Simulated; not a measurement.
`N[SiH](F)S`. Charge 0, multiplicity 1.

| atom | x (Å) | y (Å) | z (Å) |
| --- | --- | --- | --- |
| N1 | -1.065 | 0.392 | -0.807 |
| Si2 | 0.390 | 0.211 | 0.032 |
| F3 | 1.550 | -0.573 | -0.744 |
| S4 | -0.061 | -0.940 | 1.756 |
| H5 | -1.232 | 1.168 | -1.424 |
| H6 | -1.703 | -0.371 | -0.957 |
| H7 | 0.940 | 1.557 | 0.290 |
| H8 | 1.181 | -1.445 | 1.854 |

What are the harmonic wavenumbers in cm⁻¹ at PBE0-D4/def2-TZVP (finite differences of forces, unscaled)? (Estimate.)

The calculation gave: 185, 205, 257, 307, 334, 361, 526, 697, 755, 835, 860, 905, 963, 1576, 2263, 2714, 3618, 3717.

Is this a minimum?

Yes, all 18 modes are real.

Give the ideal-gas thermochemistry at 298.15 K and 1 bar (rigid rotor, harmonic oscillator; point group C1, symmetry number 1).

Zero-point energy 126.1 kJ/mol; H(298) − E = 144.9 kJ/mol; entropy 324.0 J/(mol·K), of which translation 165.9, rotation 109.8, vibration 48.3; G(298) − E = 48.3 kJ/mol.

Wall-clock times of runs on this molecule (8 atoms): PBE0-D4/def2-TZVP relaxation, 36 s; PBE0-D4/def2-TZVP vibrational analysis, 95 s. They ran on 2 threads of Arm Neoverse V2. The hosts were shared, so the times are rough. The program was a development build.
